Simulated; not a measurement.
Ionisation ladder of mercury, from Hg I to Hg XXII. Each ion is in the ground configuration listed by NIST, and IE = E(next ion) - E(this ion). All-electron calculation, Dirac Kohn-Sham, PBE, spin-unpolarised, spherical densities, finite nucleus; open shells fill j = l - 1/2 first; Fermi nuclear charge, rms radius 5.4648 fm. Program: a radial shooting solver on a logarithmic mesh with Libxc functionals.

species,configuration,"IE, Delta-SCF (eV)",<r> HOMO (bohr),"IE, NIST (eV)",kind,error (eV)
Hg I,[Hg],10.694,2.70,10.438,exp.,+0.257
Hg II,[Xe] 4f14 5d10 6s1,18.974,2.51,18.757,exp.,+0.218
Hg III,[Xe] 4f14 5d10,34.704,1.47,34.49,exp.,+0.214
Hg IV,[Xe] 4f14 5d9,48.793,1.41,48.6,exp.,+0.243
Hg V,[Xe] 4f14 5d8,63.850,1.36,61.2,exp.,+2.650
Hg VI,[Xe] 4f14 5d7,79.755,1.31,76.6,exp.,+3.155
Hg VII,[Xe] 4f14 5d6,96.415,1.28,93,exp.,+3.415
Hg VIII,[Xe] 4f14 5d5,113.76,1.24,114,theory,-0.1
Hg IX,[Xe] 4f14 5d4,134.76,1.19,134,theory,+0.8
Hg X,[Xe] 4f14 5d3,153.67,1.16,153,theory,+0.7
Hg XI,[Xe] 4f14 5d2,173.12,1.14,173,theory,+0.1
Hg XII,[Xe] 4f14 5d1,193.08,1.12,193,semi-emp.,+0.4
Hg XIII,[Xe] 4f14,276.19,0.973,277,semi-emp.,-0.7
Hg XIV,[Kr] 4d10 4f14 5s2 5p5,299.37,0.961,307,theory,-7.6
Hg XV,[Kr] 4d10 4f14 5s2 5p4,322.90,0.949,332,theory,-9.1
Hg XVI,[Kr] 4d10 4f14 5s2 5p3,346.74,0.938,357,theory,-10.3
Hg XVII,[Kr] 4d10 4f14 5s2 5p2,396.76,0.870,402,theory,-5.2
Hg XVIII,[Kr] 4d10 4f14 5s2 5p1,422.79,0.861,429,theory,-6.2
Hg XIX,[Kr] 4d10 4f14 5s2,506.81,0.820,477,theory,+29.8
Hg XX,[Kr] 4d10 4f13 5s2,525.46,0.808,530,theory,-4.5
Hg XXI,[Kr] 4d10 4f13 5s1,553.56,0.801,560,theory,-6.4
Hg XXII,[Kr] 4d10 4f13,617.73,0.449,590,theory,+27.7

Reference values: NIST Atomic Spectra Database (exp. = measured, semi-emp. = semi-empirical, theory = theoretical value adopted there). Errors are taken from the NIST values before rounding. The ionisation energy per charge of the ion left behind rises most, in proportion, at Hg XIII ([Xe] 4f14), from 16.090 to 21.245 eV. Against the entries that are not theoretical the mean signed error is +1.9 % and the largest +4.3 %. Spin polarisation and multiplet splitting are left out, so open shells lie too high by an amount that depends on their filling.

Beside tabulated values, note that spin-unpolarised runs miss the spin-polarisation part of the exchange energy of open shells.

Time and hardware: 23 timed runs behind this took 0.2 to 4.7 s of wall time each (median 0.22 s), on one thread (processor not recorded).
